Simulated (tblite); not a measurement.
C₅H₅F₃OSi.
Bonds: F1–C2, C2–F3, C2–F4, C2–C5, C5–C6 (aromatic), C6–O7 (aromatic), O7–C8 (aromatic), C8–Si9, C8–C10 (aromatic), C5–C10 (aromatic). Hydrogens: H11 on C6; H12, H13, H14 on Si9; H15 on C10.

The geometry is computed with GFN2-xTB (gas phase).

**Question.** List the bond lengths, angles and torsions at this level.

**Answer.** 
```json
{"bond": "F1–C2, C2–F4", "length (pm)": "134.3"}
{"bond": "C2–F3", "length (pm)": "134.9"}
{"bond": "C2–C5", "length (pm)": "148.4"}
{"bond": "C5–C6", "length (pm)": "136.9"}
{"bond": "C6–O7", "length (pm)": "132.9"}
{"bond": "O7–C8", "length (pm)": "135.4"}
{"bond": "C8–Si9", "length (pm)": "188.1"}
{"bond": "C8–C10", "length (pm)": "136.8"}
{"bond": "C5–C10", "length (pm)": "141.7"}
{"bond": "C6–H11", "length (pm)": "107.2"}
{"bond": "Si9–H12, Si9–H13, Si9–H14", "length (pm)": "146.2"}
{"bond": "C10–H15", "length (pm)": "107.0"}
```

Bonds in one row agree within 1 pm and their mean is given. A selection of angles:
```json
{"angle": "F1–C2–F3", "degrees": "105.7"}
{"angle": "F1–C2–F4", "degrees": "106.6"}
{"angle": "F1–C2–C5", "degrees": "112.4"}
{"angle": "F4–C2–C5", "degrees": "112.7"}
{"angle": "C2–C5–C6", "degrees": "126.5"}
{"angle": "C2–C5–C10", "degrees": "127.5"}
{"angle": "C6–C5–C10", "degrees": "106.0"}
{"angle": "C5–C6–O7", "degrees": "110.1"}
{"angle": "C6–O7–C8", "degrees": "108.5"}
{"angle": "O7–C8–Si9", "degrees": "117.7"}
{"angle": "O7–C8–C10", "degrees": "109.2"}
{"angle": "Si9–C8–C10", "degrees": "133.1"}
{"angle": "C5–C10–C8", "degrees": "106.3"}
```

Dihedral angles: F1–C2–C5–C6 -50° (synclinal). The mirror-image conformer, all signs reversed, is as good.

Si9 (SiH3 silicon) is tetrahedral (angles from 106.7° to 111.6°). The C–C distances run from 1.368 Å (C8–C10, aromatic) to 1.484 Å (C2–C5, drawn single), a spread of 0.116 Å. The 2 C–O bonds span 1.329 Å (C6–O7, aromatic) to 1.354 Å (O7–C8, aromatic), a spread of 0.025 Å. Of the pairs four or more bonds apart, F4···H15 is among the closest relative to their van der Waals radii: 2.74 Å, 103 % of the sum of Bondi's values. The 5-membered ring C5–C6–O7–C8–C10 has internal angles of 106.0° to 110.1°; it is planar, 0.00 Å rms from its mean plane, widest ring torsion 0°.

Point group: near Cs, missed by 0.38 Å at most; the miss may be what the optimiser left on a soft mode. Its lowest GFN2-xTB frequency is 12i cm⁻¹, too small to tell a flat minimum from a shallow saddle. 2 starts were optimised and ended at 0.00 and 0.07 kcal/mol (GFN2-xTB); the lowest of these is shown.

Wall times with 15 atoms in the input: GFN2-xTB geometry optimisation, 0.22 s; GFN2-xTB harmonic vibrations run, 0.93 s. They ran on one thread of Arm Neoverse N1. The times give a sense of scale, and aren't a controlled comparison. The hosts were shared with other jobs, which can slow a run.
